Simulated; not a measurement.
The berkelium ion Bk10+, configuration [Hg] 5f5 6p2. All-electron calculation, scalar-relativistic Kohn-Sham, exchange-only LDA, spin-polarised, spherical densities, point nucleus; open shells are filled with parallel spins first (spin-orbit coupling, left out, can overturn this in heavy ions). Program: a radial shooting solver on a logarithmic mesh with Libxc functionals.

Unscreened Slater integrals over Kohn-Sham orbitals (cm^-1). They are taken over the spin-up orbitals.

integral,value
"F0(5f,5f)",199970
"F2(5f,5f)",103260
"F4(5f,5f)",68858
"F6(5f,5f)",51097
"F0(5f,6p)",159310
"F2(5f,6p)",71581
"G2(5f,6p)",40186
"G4(5f,6p)",31692
"F0(5f,6s)",176020
"G3(5f,6s)",51927
"F0(5f,5d)",221880
"F2(5f,5d)",111230
"F4(5f,5d)",73540
"G1(5f,5d)",135810
"G3(5f,5d)",84961
"G5(5f,5d)",61052
"F0(6p,6p)",140940
"F2(6p,6p)",78028
"F0(6p,6s)",150030
"G1(6p,6s)",95435
"F0(6p,5d)",168080
"F2(6p,5d)",61769
"G1(6p,5d)",18291
"G3(6p,5d)",18078
"F0(6s,6s)",162470
"F0(6s,5d)",188380
"G2(6s,5d)",33718
"F0(5d,5d)",254320
"F2(5d,5d)",134960
"F4(5d,5d)",92321

Derived for the open shells (J is the average intra-shell exchange parameter used in DFT+U). 5f: F4/F2 = 0.667, F6/F2 = 0.495, J = (286 F2 + 195 F4 + 250 F6)/6435 = 8661 cm^-1. 6p: J = F2/5 = 15610 cm^-1.

Timing: the calculation behind this took 0.32 s (wall time) on one thread (processor not recorded).
